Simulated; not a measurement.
Values are calculated unless marked as measured or tabulated.
Species: Am2+. Configuration: [Rn] 5f7. Level of theory: non-relativistic Kohn-Sham, SCAN, spin-polarised, spherical densities, point nucleus; open shells are filled with parallel spins first (spin-orbit coupling, left out, can overturn this in heavy ions); meta-GGA in the generalised Kohn-Sham scheme; relativity is left out, which matters for an element this heavy (a radial shooting solver on a logarithmic mesh with Libxc functionals).

Local quantities along the radius. ELF = 1/(1 + alpha^2) is the electron localisation function; alpha = (tau - tau_W)/tau_unif compares the Pauli kinetic energy density with that of the uniform gas (summed over spins); -r V(r) is the screened charge that the Kohn-Sham potential of spin up presents (atomic units); 4 pi r^2 rho is in e/bohr.

| r (bohr) | ELF | alpha | -r V(r) | 4 pi r^2 rho |
|---|---|---|---|---|
| 0.0005282 | 0.999 | 0.02320 | 94.72 | 1.965 |
| 0.0007101 | 0.999 | 0.02430 | 94.61 | 3.430 |
| 0.0009547 | 0.999 | 0.02586 | 94.46 | 5.919 |
| 0.001284 | 0.999 | 0.02813 | 94.26 | 10.05 |
| 0.001726 | 0.999 | 0.03150 | 94.00 | 16.71 |
| 0.00232 | 0.999 | 0.03669 | 93.64 | 26.98 |
| 0.003119 | 0.998 | 0.04506 | 93.16 | 41.92 |
| 0.004194 | 0.996 | 0.05943 | 92.52 | 61.86 |
| 0.005639 | 0.993 | 0.08612 | 91.67 | 85.25 |
| 0.007581 | 0.981 | 0.1409 | 90.57 | 107.5 |
| 0.01019 | 0.934 | 0.2657 | 89.15 | 121.5 |
| 0.0137 | 0.758 | 0.5644 | 87.39 | 122.3 |
| 0.01842 | 0.439 | 1.131 | 85.06 | 115.6 |
| 0.02477 | 0.342 | 1.386 | 81.89 | 120.0 |
| 0.0333 | 0.542 | 0.9191 | 78.28 | 147.8 |
| 0.04478 | 0.706 | 0.6454 | 74.01 | 175.9 |
| 0.0602 | 0.581 | 0.8501 | 68.17 | 168.9 |
| 0.08094 | 0.385 | 1.263 | 62.56 | 152.4 |
| 0.1088 | 0.574 | 0.8612 | 56.01 | 169.5 |
| 0.1463 | 0.642 | 0.7463 | 48.52 | 161.4 |
| 0.1967 | 0.341 | 1.390 | 40.73 | 118.3 |
| 0.2645 | 0.583 | 0.8458 | 33.28 | 128.0 |
| 0.3556 | 0.702 | 0.6522 | 26.06 | 108.8 |
| 0.478 | 0.281 | 1.599 | 19.51 | 51.27 |
| 0.6427 | 0.559 | 0.8875 | 14.58 | 42.97 |
| 0.8641 | 0.654 | 0.7271 | 10.19 | 33.61 |
| 1.162 | 0.367 | 1.313 | 6.977 | 16.78 |
| 1.562 | 0.530 | 0.9419 | 4.734 | 10.15 |
| 2.1 | 0.640 | 0.7496 | 3.374 | 5.027 |
| 2.823 | 0.364 | 1.321 | 2.486 | 1.276 |
| 3.796 | 0.036 | 5.193 | 2.352 | 0.1334 |
| 5.103 | 0.000 | 47.12 | 2.126 | 0.004776 |

On this mesh the ELF has minima near r = 0.025, 0.081, 0.20, 0.48, 1.2 bohr, which separate the shells, and maxima near 0.045 (0.71), 0.13 (0.67), 0.31 (0.71), 0.75 (0.71), 2.1 (0.64).

Time and hardware: the run behind this took 0.38 s on one thread (processor not recorded).
